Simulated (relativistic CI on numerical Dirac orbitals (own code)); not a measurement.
**Calculated levels, Fm⁷³⁺**

These numbers are calculated, not measured: Dirac-Coulomb-Breit CI, separate exchange-only KLI orbitals for each configuration, QED by a radiative potential, unscaled Slater integrals (own radial code, finite nucleus).

Configuration list (outside the closed core [Ne]): 3s²3p⁶3d⁹, 3s²3p⁵3d¹⁰, 3s3p⁶3d¹⁰, 3s²3p⁶3d⁸4s, 3s²3p⁶3d⁸4p, 3s²3p⁴3d¹⁰4s, 3s²3p⁶3d⁸4d, 3s²3p⁵3d⁹4s, 3s²3p⁶3d⁸4f, 3s²3p⁴3d¹⁰4p, 3s²3p⁶3d⁷4s², 3s²3p⁴3d¹⁰4d, 3s²3p⁵3d⁹4p, 3s3p⁵3d¹⁰4s, 3s²3p⁶3d⁷4s4p, 3s²3p⁵3d⁹4d, 3s3p⁵3d¹⁰4p, 3s²3p⁶3d⁸5s, 3s²3p⁶3d⁷4s4d, 3s²3p⁶3d⁷4p², 3s²3p⁵3d⁹4f, 3s3p⁶3d⁹4s, 3s²3p⁵3d⁸4s², 3s²3p⁶3d⁸5p, 3s3p⁵3d¹⁰4d, 3s²3p⁶3d⁷4p4d, 3s²3p⁶3d⁸5d, 3p⁶3d¹⁰4s, 3s²3p⁵3d⁸4s4p, 3s²3p⁶3d⁸5f, 3s3p⁶3d⁹4p, 3s²3p⁶3d⁸5g, 3s²3p⁶3d⁷4d², 3s²3p⁵3d⁸4s4d, 3p⁶3d¹⁰4p, 3s²3p⁵3d⁸4p². Levels of other configurations are missing.

| No. | Configuration | Term | J | E (eV) | % | Landé g | jj configuration (%) |
| --- | --- | --- | --- | --- | --- | --- | --- |
| 41 | 3s²3p⁶3d⁸4p | ²F° | 7/2 | 3990.68 | 47 | 1.228 | 3d5/2^4 4p3/2 (100) |
| 42 | 3s²3p⁶3d⁸4p | ²P° | 3/2 | 3992.10 | 51 | 1.202 | 3d5/2^4 4p3/2 (99) |
| 43 | 3s²3p⁶3d⁸4p | ⁴G° | 5/2 | 4014.17 | 47 | 0.759 | 3d3/2^2 3d5/2^6 4p1/2 (100) |
| 44 | 3s²3p⁶3d⁸4p | ²P° | 3/2 | 4021.18 | 55 | 1.306 | 3d5/2^4 4p3/2 (96) |
| 45 | 3s²3p⁶3d⁸4p | ²D° | 3/2 | 4021.95 | 42 | 0.832 | 3d3/2^2 3d5/2^6 4p1/2 (96) |
| 46 | 3s²3p⁶3d⁸4p | ²P° | 1/2 | 4054.02 | 56 | 0.648 | 3d3/2^2 3d5/2^6 4p1/2 (100) |
| 47 | 3s²3p⁵3d⁹4s | ⁴F° | 9/2 | 4110.02 | 99 | 1.310 | 3p3/2^3 3d5/2^5 4s (99) |
| 48 | 3s²3p⁵3d⁹4s | ²F° | 7/2 | 4117.29 | 73 | 1.144 | 3p3/2^3 3d5/2^5 4s (100) |
| 49 | 3s²3p⁵3d⁹4s | ²D° | 5/2 | 4128.65 | 49 | 1.337 | 3p3/2^3 3d5/2^5 4s (98) |
| 50 | 3s²3p⁵3d⁹4s | ²D° | 3/2 | 4130.86 | 52 | 1.019 | 3p3/2^3 3d5/2^5 4s (99) |
| 51 | 3s²3p⁵3d⁹4s | ⁴D° | 7/2 | 4151.48 | 73 | 1.333 | 3p3/2^3 3d5/2^5 4s (98) |
| 52 | 3s²3p⁵3d⁹4s | ²D° | 5/2 | 4157.72 | 57 | 1.119 | 3p3/2^3 3d5/2^5 4s (98) |
| 53 | 3s²3p⁵3d⁹4s | ²P° | 1/2 | 4170.05 | 78 | 0.815 | 3p3/2^3 3d5/2^5 4s (98) |
| 54 | 3s²3p⁵3d⁹4s | ²P° | 3/2 | 4170.13 | 63 | 1.390 | 3p3/2^3 3d5/2^5 4s (98) |
| 55 | 3s²3p⁶3d⁸4d | ⁴P | 5/2 | 4192.82 | 36 | 1.330 | 3d5/2^4 4d3/2 (95) |
| 56 | 3s²3p⁶3d⁸4d | ⁴F | 7/2 | 4198.54 | 29 | 1.193 | 3d5/2^4 4d3/2 (95) |
| 57 | 3s²3p⁶3d⁸4d | ²H | 11/2 | 4201.32 | 46 | 1.075 | 3d5/2^4 4d3/2 (100) |
| 58 | 3s²3p⁶3d⁸4d | ²G | 9/2 | 4204.31 | 31 | 1.121 | 3d5/2^4 4d3/2 (98) |
| 59 | 3s²3p⁶3d⁸4d | ²D | 3/2 | 4209.79 | 44 | 1.059 | 3d5/2^4 4d3/2 (95) |
| 60 | 3s²3p⁶3d⁸4d | ²F | 5/2 | 4211.72 | 38 | 1.064 | 3d5/2^4 4d3/2 (96) |
| 61 | 3s²3p⁶3d⁸4d | ²G | 7/2 | 4219.07 | 41 | 1.022 | 3d5/2^4 4d3/2 (99) |
| 62 | 3s²3p⁶3d⁸4d | ⁴P | 1/2 | 4219.54 | 35 | 1.523 | 3d5/2^4 4d3/2 (98) |
| 63 | 3s²3p⁶3d⁸4d | ²D | 3/2 | 4248.34 | 58 | 0.819 | 3d5/2^4 4d3/2 (97) |
| 64 | 3s²3p⁶3d⁸4p | ⁴G° | 9/2 | 4252.45 | 68 | 1.148 | 3d3/2^3 3d5/2^5 4p3/2 (100) |
| 65 | 3s²3p⁶3d⁸4p | ⁴D° | 5/2 | 4253.05 | 46 | 1.098 | 3d3/2^3 3d5/2^5 4p3/2 (99) |
| 66 | 3s²3p⁶3d⁸4p | ⁴D° | 3/2 | 4255.09 | 47 | 0.932 | 3d3/2^3 3d5/2^5 4p3/2 (99) |
| 67 | 3s²3p⁶3d⁸4p | ⁴F° | 7/2 | 4255.18 | 57 | 1.135 | 3d3/2^3 3d5/2^5 4p3/2 (100) |
| 68 | 3s²3p⁶3d⁸4p | ⁴P° | 5/2 | 4265.70 | 44 | 1.254 | 3d3/2^3 3d5/2^5 4p3/2 (99) |
| 69 | 3s²3p⁶3d⁸4p | ⁴D° | 7/2 | 4267.22 | 44 | 1.176 | 3d3/2^3 3d5/2^5 4p3/2 (100) |
| 70 | 3s²3p⁶3d⁸4p | ²D° | 3/2 | 4269.41 | 34 | 1.055 | 3d3/2^3 3d5/2^5 4p3/2 (99) |
| 71 | 3s²3p⁶3d⁸4p | ²H° | 11/2 | 4270.14 | 83 | 1.102 | 3d3/2^3 3d5/2^5 4p3/2 (100) |
| 72 | 3s²3p⁶3d⁸4p | ²P° | 1/2 | 4270.90 | 42 | 0.790 | 3d3/2^3 3d5/2^5 4p3/2 (98) |
| 73 | 3s²3p⁶3d⁸4p | ²F° | 5/2 | 4272.43 | 78 | 0.901 | 3d3/2^3 3d5/2^5 4p3/2 (98) |
| 74 | 3s²3p⁶3d⁸4p | ²P° | 1/2 | 4277.07 | 42 | 1.372 | 3d3/2^3 3d5/2^5 4p3/2 (99) |
| 75 | 3s²3p⁶3d⁸4p | ²G° | 7/2 | 4277.16 | 44 | 1.041 | 3d3/2^3 3d5/2^5 4p3/2 (99) |
| 76 | 3s²3p⁵3d⁹4p | ⁴D | 7/2 | 4277.94 | 54 | 1.289 | 3p3/2^3 3d5/2^5 4p1/2 (97) |
| 77 | 3s²3p⁶3d⁸4p | ⁴D° | 5/2 | 4278.58 | 58 | 1.302 | 3d3/2^3 3d5/2^5 4p3/2 (100) |
| 78 | 3s²3p⁶3d⁸4p | ²G° | 9/2 | 4280.49 | 67 | 1.072 | 3d3/2^3 3d5/2^5 4p3/2 (100) |
| 79 | 3s²3p⁵3d⁹4p | ²G | 9/2 | 4280.84 | 44 | 1.160 | 3p3/2^3 3d5/2^5 4p1/2 (98) |
| 80 | 3s²3p⁶3d⁸4p | ⁴S° | 3/2 | 4282.10 | 40 | 1.465 | 3d3/2^3 3d5/2^5 4p3/2 (99) |
| 81 | 3s²3p⁵3d⁹4p | ²P | 3/2 | 4295.14 | 29 | 1.275 | 3p3/2^3 3d5/2^5 4p1/2 (92) |
| 82 | 3s²3p⁵3d⁹4p | ²F | 5/2 | 4297.55 | 38 | 1.067 | 3p3/2^3 3d5/2^5 4p1/2 (95) |
| 83 | 3s²3p⁶3d⁸4d | ⁴H | 13/2 | 4303.54 | 83 | 1.186 | 3d5/2^4 4d5/2 (100) |
| 84 | 3s²3p⁶3d⁸4d | ²P | 3/2 | 4305.29 | 51 | 1.181 | 3d5/2^4 4d5/2 (95) |
| 85 | 3s²3p⁶3d⁸4d | ²F | 7/2 | 4305.75 | 53 | 1.178 | 3d5/2^4 4d5/2 (98) |
| 86 | 3s²3p⁶3d⁸4d | ⁴G | 11/2 | 4308.14 | 65 | 1.187 | 3d5/2^4 4d5/2 (100) |
| 87 | 3s²3p⁶3d⁸4d | ⁴F | 9/2 | 4312.37 | 47 | 1.184 | 3d5/2^4 4d5/2 (100) |
| 88 | 3s²3p⁶3d⁸4d | ²D | 5/2 | 4316.07 | 48 | 1.199 | 3d5/2^4 4d5/2 (93) |
| 89 | 3s²3p⁶3d⁸4d | ²F | 7/2 | 4320.55 | 40 | 1.172 | 3d5/2^4 4d5/2 (77) |
| 90 | 3s²3p⁵3d⁹4p | ²F | 7/2 | 4321.38 | 29 | 1.155 | 3p3/2^3 3d5/2^5 4p1/2 (74) |
| 91 | 3s²3p⁵3d⁹4p | ⁴P | 5/2 | 4321.98 | 31 | 1.295 | 3p3/2^3 3d5/2^5 4p1/2 (89) |
| 92 | 3s²3p⁶3d⁸4d | ⁴F | 9/2 | 4325.03 | 46 | 1.182 | 3d5/2^4 4d5/2 (100) |
| 93 | 3s²3p⁶3d⁸4d | ²P | 1/2 | 4327.15 | 52 | 1.247 | 3d5/2^4 4d5/2 (100) |
| 94 | 3s²3p⁶3d⁸4d | ²P | 3/2 | 4328.88 | 49 | 1.190 | 3d5/2^4 4d5/2 (99) |
| 95 | 3s²3p⁵3d⁹4p | ²P | 1/2 | 4336.34 | 41 | 1.263 | 3p3/2^3 3d5/2^5 4p1/2 (97) |
| 96 | 3s²3p⁵3d⁹4p | ²D | 3/2 | 4337.68 | 53 | 0.943 | 3p3/2^3 3d5/2^5 4p1/2 (96) |
| 97 | 3s²3p⁶3d⁸4d | ²D | 5/2 | 4350.59 | 41 | 1.185 | 3d5/2^4 4d5/2 (96) |
| 98 | 3s²3p⁶3d⁸4d | ²D | 5/2 | 4358.46 | 54 | 1.186 | 3d5/2^4 4d5/2 (97) |
| 99 | 3s²3p⁵3d⁹4s | ⁴D° | 5/2 | 4414.76 | 42 | 1.237 | 3p3/2^3 3d3/2^3 3d5/2^6 4s (99) |
| 100 | 3s²3p⁵3d⁹4s | ⁴D° | 3/2 | 4416.76 | 39 | 0.966 | 3p3/2^3 3d3/2^3 3d5/2^6 4s (98) |
| 101 | 3s²3p⁵3d⁹4s | ⁴P° | 1/2 | 4426.09 | 78 | 2.117 | 3p3/2^3 3d3/2^3 3d5/2^6 4s (99) |
| 102 | 3s²3p⁵3d⁹4s | ²F° | 7/2 | 4427.98 | 56 | 1.166 | 3p3/2^3 3d3/2^3 3d5/2^6 4s (98) |
| 103 | 3s²3p⁵3d⁹4s | ²D° | 3/2 | 4430.09 | 35 | 1.234 | 3p3/2^3 3d3/2^3 3d5/2^6 4s (98) |
| 104 | 3s²3p⁵3d⁹4s | ²F° | 5/2 | 4431.68 | 68 | 0.893 | 3p3/2^3 3d3/2^3 3d5/2^6 4s (98) |
| 105 | 3s²3p⁵3d⁹4s | ²P° | 1/2 | 4433.15 | 70 | 0.559 | 3p3/2^3 3d3/2^3 3d5/2^6 4s (98) |
| 106 | 3s²3p⁶3d⁸4d | ⁴D | 3/2 | 4474.82 | 40 | 1.131 | 3d3/2^3 3d5/2^5 4d3/2 (95) |
| 107 | 3s²3p⁶3d⁸4d | ⁴H | 9/2 | 4480.94 | 60 | 0.966 | 3d3/2^3 3d5/2^5 4d3/2 (100) |
| 108 | 3s²3p⁶3d⁸4d | ⁴F | 5/2 | 4480.97 | 35 | 0.985 | 3d3/2^3 3d5/2^5 4d3/2 (95) |
| 109 | 3s²3p⁶3d⁸4d | ⁴G | 7/2 | 4482.27 | 50 | 1.001 | 3d3/2^3 3d5/2^5 4d3/2 (99) |
| 110 | 3s²3p⁶3d⁸4d | ⁴D | 1/2 | 4487.21 | 70 | 0.324 | 3d3/2^3 3d5/2^5 4d3/2 (94) |

Energies count from the lowest computed level; ° marks odd parity. Filled j subshells are mostly left out of the jj labels.

The mean weight of the leading LS term, summed over parents, in these 70 levels is 51 %, and that of the leading jj configuration (from the same eigenvectors) 97 %, so jj coupling describes them better and the LS labels are nominal.

At this charge energies of transitions that change n are usually good to better than 1 %, and those within a shell (Δn = 0) to a few per cent.

LS names give the leading component of a level, which can be under half, so a name can repeat, a term be missing and a line seem to break the LS rules.

The calculation behind this took 6.6 s of wall time on one thread (processor not recorded).
